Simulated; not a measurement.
The first iterations of a band of AlFH5NO2 (10 atoms, charge 0, multiplicity 1).

Computed with RKS BLYP-D4/def2-SVP.

* movable images: 5
* climbing image: yes
* spring: 5.0 eV/Å²
* optimiser: quadratic models (default)
* start path: through a guess of the saddle point
* force threshold: 0.05 eV/Å
* iteration limit: 60
* end points: relaxed

Image 0:

```xyz
10
Properties=species:S:1:pos:R:3
Al -0.187 0.115 0.441
O -0.534 -0.417 2.062
H -0.230 -1.277 2.390
F 1.310 -0.375 -0.195
O -1.474 0.388 -0.698
H -1.922 -0.346 -1.145
N 0.082 2.086 0.831
H 1.017 2.442 0.586
H -0.622 2.622 0.302
H -0.070 2.241 1.839
```

Image 6:

```xyz
10
Properties=species:S:1:pos:R:3
Al -0.028 0.401 0.109
O -0.094 -0.059 2.046
H -0.986 -0.369 2.311
F 1.340 -0.340 -0.544
O -1.616 -0.052 -0.403
H -1.774 -0.643 -1.157
N 0.142 2.137 0.736
H 1.048 2.617 0.674
H -0.585 2.822 0.500
H -0.080 0.964 2.141
```

| iteration | highest image above the first end (eV) | largest band force component (eV/Å) |
| --- | --- | --- |
| 1 | 5.672 | 24.483 |
| 2 | 2.469 | 2.528 |
| 3 | 1.773 | 1.604 |
| 4 | 1.109 | 1.779 |
| 5 | 1.023 | 1.173 |
| 6 | 0.942 | 2.235 |

Problem. Does the band converge within its limit, and where does its top end?

Solution. The run converged. It ended after 19 iterations with the highest image 0.869 eV above the first end. A vibrational analysis at the climbing image gives one clearly imaginary mode, 572i cm⁻¹: a first-order saddle point. The orbitals stay closed-shell, which can raise the energy where a bond breaks towards radicals; this wasn't checked here.

Run time: 84 s on 2 threads of Intel(R) Xeon(R) 6975P-C (Granite Rapids), on a shared host, peak memory 0.16 GiB.
